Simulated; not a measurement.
Results of a calculation; reference values are marked as such.
Problem. Species: neutral tennessine. Configuration: [Rn] 5f14 6d10 7s2 7p4.75 7d0.25 (fractional occupations, a model configuration). Code: a radial shooting solver on a logarithmic mesh with Libxc functionals. Model: Dirac Kohn-Sham, exchange-only PBE, spin-unpolarised, spherical densities, finite nucleus; open shells are shared between the two j in proportion to 2j + 1; Fermi nuclear charge, rms radius 6.13 fm (estimated from 0.836 A^(1/3) + 0.57 fm). Some entries of the table are withheld. Estimate them.

orbital     occ.  eigenvalue (Ry)  <r> (bohr)  r(max) (bohr)
1s1/2          2        -15890.61    0.008990       0.004635
2s1/2          2        -3303.147         (1)        0.03164
2p1/2          2        -3236.431     0.02801        0.01977
2p3/2          4        -2205.490     0.04237        0.03280
3s1/2          2        -895.0431     0.09839        0.09198
3p1/2          2        -858.7779     0.09029        0.08294
3p3/2          4        -607.5344      0.1159         0.1080
3d3/2          4        -547.1973     0.09851        0.08127
3d5/2          6        -506.9360      0.1053        0.08720
4s1/2          2        -262.1150      0.2113         0.2042
4p1/2          2        -243.4993      0.2060         0.1979
4p3/2          4        -170.8426      0.2522         0.2432
4d3/2          4        -141.1789      0.2431         0.2292
4d5/2          6        -130.0777      0.2549         0.2404
4f5/2          6        -91.29490      0.2337         0.1952
4f7/2          8        -87.98117      0.2392         0.1999
5s1/2          2        -71.65686      0.4150         0.4047
5p1/2          2        -63.00436      0.4190         0.4061
5p3/2          4        -41.50994      0.5071         0.4896
5d3/2          4        -28.72754      0.5307         0.5022
5d5/2          6        -25.79372      0.5556         0.5246
6s1/2          2        -14.94582      0.8251         0.7867
6p1/2          2        -11.59001      0.8675         0.8168
5f5/2          6        -10.49068      0.6201         0.5516
5f7/2          8         -9.81852      0.6345         0.5632
6p3/2          4         -6.56841       1.081          1.003
6d3/2          4         -2.53573       1.309          1.149
6d5/2          6         -2.07710       1.396          1.214
7s1/2          2         -1.79392       1.884          1.686
7p1/2    1.58333         -0.95303       2.203            (2)
7p3/2    3.16667         -0.38255       3.156            (3)
7d3/2        0.1         -0.01195       18.94          12.90
7d5/2       0.15         -0.01147       20.07          14.76

Solution. 
(1) 2s1/2 <r> (bohr): 0.03680
(2) 7p1/2 r(max) (bohr): 1.891
(3) 7p3/2 r(max) (bohr): 2.569

Cost: the calculation behind this took 0.24 s on one thread of Arm Neoverse V2. The host was shared, so the time is rough.
